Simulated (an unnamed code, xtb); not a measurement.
One start, two levels: TaF5 (intended: SMILES [F][Ta]([F])([F])([F])[F]), positions of Ta1 and F6 exchanged.

```xyz
6

Ta     1.3803    -0.7651     0.8994
F      0.9676     1.5025    -0.2031
F     -0.9645    -1.4965     0.2073
F     -1.2657     0.9320     0.9090
F     -0.1196    -0.1740    -1.8086
F      0.0017     0.0009    -0.0039
```
Charge 0, spin multiplicity 1.

With GFN2-xTB (xtb 6.7.1) the first stationary point (minimum) lies 319.8 kcal/mol below the start; the intended bonds are there; point group D3h.

Q: What does PBE0/def2-TZVP with def2 ECPs, restricted as run in the unnamed code give from the same start?

A: The same connectivity: the first stationary point (minimum) lies 649.4 kcal/mol below the start; the intended bonds are there; point group D3h.
Bond lengths (Å): Ta1–F2 1.846, Ta1–F3 1.846, Ta1–F4 1.876, Ta1–F5 1.876, Ta1–F6 1.846; angles (°): F2–Ta1–F3 120.0, F2–Ta1–F4 90.0, F2–Ta1–F5 90.0, F2–Ta1–F6 120.0, F3–Ta1–F4 90.0, F3–Ta1–F5 90.0, F3–Ta1–F6 120.0, F4–Ta1–F5 180.0, F4–Ta1–F6 90.0, F5–Ta1–F6 90.0. Spin–orbit coupling is left out, which matters for heavy atoms.
At both levels Ta moves back to the centre and F6 moves out. Bonds are judged by distance (1.2 times the sum of covalent radii, 1.32 for bridging hydrogen, 1.5 where pieces are held stiffly; atoms across a flat four-ring of two O, N, S or halogen bridges, and doubly bridged s-block atoms, are not joined).
